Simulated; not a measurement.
Q: Species: Lr26+. Configuration: [Xe] 4f14 5d9. Calculated with a radial shooting solver on a logarithmic mesh with Libxc functionals: non-relativistic Kohn-Sham, LDA (Slater exchange, Perdew-Wang correlation), spin-unpolarised, spherical densities, point nucleus; relativity is left out, which matters for an element this heavy. Some entries of the table are withheld. Estimate them.

orbital,occ.,eigenvalue (eV),r(max) (bohr)
1s,2,(1),0.009749
2s,2,-23211.32,0.05258
2p,6,(2),0.04062
3s,2,-6569.431,0.1411
3p,6,(3),0.1318
3d,10,-5639.821,0.1022
4s,2,-2233.354,(4)
4p,6,-2077.795,0.2982
4d,10,-1785.939,0.2840
4f,14,-1378.417,0.2346
5s,2,-966.6863,0.5903
5p,6,-898.5401,0.5995
5d,9,-774.4907,0.6177

A: 
(1) 1s eigenvalue (eV): -127626.8
(2) 2p eigenvalue (eV): -22567.08
(3) 3p eigenvalue (eV): -6246.001
(4) 4s r(max) (bohr): 0.3026

The run behind this took 0.1 s (wall time) on one thread (processor not recorded).
